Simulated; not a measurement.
Pa XXX, configuration [Kr] 4d10 4f14 5s2 (the NIST ground configuration).

All-electron calculation, scalar-relativistic Kohn-Sham, LDA (Slater exchange, VWN5 correlation), spin-polarised, spherical densities, finite nucleus; Fermi nuclear charge, rms radius 5.6995 fm. Program: a radial shooting solver on a logarithmic mesh with Libxc functionals.

Energy parts (Ry):
| part | energy |
|---|---|
| total | -53619.8832 |
| kinetic | 62790.4628 |
| electron-nucleus | -131740.6806 |
| Hartree | 16165.7719 |
| exchange-correlation | -835.4372 |

Orbitals (lengths in bohr, moments of r in powers of bohr):
| orbital | occ. | eigenvalue (Ry) | <1/r> | <r^2> |
|---|---|---|---|---|
| 1s | 2 | -8351.829 | 120.1 | 0.0002704 |
| 2s | 2 | -1603.873 | 28.32 | 0.004043 |
| 2p | 6 | -1348.928 | 23.82 | 0.003589 |
| 3s | 2 | -446.5199 | 10.47 | 0.02584 |
| 3p | 6 | -375.4431 | 9.195 | 0.02754 |
| 3d | 10 | -312.6209 | 8.548 | 0.02287 |
| 4s | 2 | -154.4709 | 4.600 | 0.1181 |
| 4p | 6 | -130.9714 | 4.073 | 0.1363 |
| 4d | 10 | -106.9860 | 3.701 | 0.1464 |
| 4f | 14 | -81.54467 | 3.387 | 0.1404 |
| 5s | 2 | -72.79306 | 2.273 | 0.4356 |

The highest occupied level is 5s at -990.40 eV. Summed over all electrons, <r^2> = 5.831 bohr^2, which gives a Langevin (diamagnetic) susceptibility term of -4.62 x 10^-6 cm^3/mol. The electron density at the nucleus is 6.273e+06 e/bohr^3 (large components only). The density falls to 0.001 e/bohr^3 at r = 1.33 bohr.

Cost: the run behind this needed 0.21 s (wall time) on one thread (processor not recorded).
